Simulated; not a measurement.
Reactions of CH6BNSSi, SMILES `C[SiH]1SB1N`.

Calculated with an electronic-structure code (gas phase, PBE0-D4/def2-TZVP geometries, no zero-point term in ΔE). CCSD(T)/CBS is the MP2 limit (def2-TZVPP, def2-QZVPP) plus CCSD(T) − MP2 in def2-TZVPP, frozen cores. This one scheme is used for every species, atoms too. DFT in def2-TZVPP. B3LYP here is the variant with VWN-RPA as its local correlation; programs differ in this. Open shells (•) are unrestricted, without spin–orbit coupling. Spin–orbit coupling would lower the free atoms: a little for B, C, S, Si. Elements past krypton have def2 core potentials. Bonds to Se, W are less sure, by a few kJ/mol each and by 10 to 20 or more in all where they break to atoms, as the def2 sets lack core-valence functions. Scalar relativity is left out up to krypton. One conformer a species, not always the lowest.

```json
{"reaction": "`C[SiH]1SB1N` + `ClB(Cl)[SeH]` → `C[Se]B(Cl)Cl` + `NB1[SiH2]S1`", "CCSD(T)/CBS(def2) (kcal/mol)": "9.6"}
{"reaction": "`C[SiH]1SB1N` → `[CH2]` (triplet) + `NB1[SiH2]S1`", "CCSD(T)/CBS(def2) (kcal/mol)": "114.9"}
{"reaction": "`C[SiH]1SB1N` → `[SiH3]C1NBS1`", "CCSD(T)/CBS(def2) (kcal/mol)": "34.7"}
{"reaction": "`C[SiH]1SB1N` + H₂ → `C[SiH]1BS1` + NH₃", "CCSD(T)/CBS(def2) (kcal/mol)": "19.8"}
{"reaction": "`C[SiH]1SB1N` + H₂ → `NB1[SiH2]S1` + CH₄", "CCSD(T)/CBS(def2) (kcal/mol)": "-5.4"}
{"reaction": "`C[SiH]1SB1N` → B• + C• + 6 H• + N• + S• + Si•", "CCSD(T)/CBS(def2) (kcal/mol)": "?"}
{"reaction": "`C[SiH]1SB1N` + `[NH]=[W](=[NH])([OH])[OH]` → `C[O][W](=[NH])(=[NH])[OH]` + `NB1[SiH2]S1`", "CCSD(T)/CBS(def2) (kcal/mol)": "22.6"}
{"reaction": "`C[SiH]1SB1N` → `BSC(=N)[SiH3]`", "CCSD(T)/CBS(def2) (kcal/mol)": "?"}
```

**Question.** Fill in the missing values. (Best estimate.)

**Answer.** The program gave: `C[SiH]1SB1N` → B• + C• + 6 H• + N• + S• + Si•: +969.0 kcal/mol; `C[SiH]1SB1N` → `BSC(=N)[SiH3]`: +65.4 kcal/mol.

Largest T1 diagnostic: 0.020, for `[NH]=[W](=[NH])([OH])[OH]`.

Wall times of runs on species here (2 to 12 atoms): PBE0-D4/def2-TZVPP single point (13 runs), 0.05 to 3.8 s each; MP2/def2-QZVPP single point (9 runs), 14 to 39 s each; PBE0-D4/def2-TZVP relaxation (13 runs), 0.15 s to 2.4 min each; PBE0-D4/def2-TZVP vibrational analysis (11 runs), 0.15 s to 3.4 min each. They ran on 2 to 4 threads of various AMD EPYC, Arm Neoverse and Intel Xeon processors (where recorded). Some hosts were shared with other jobs. The program was a development build.
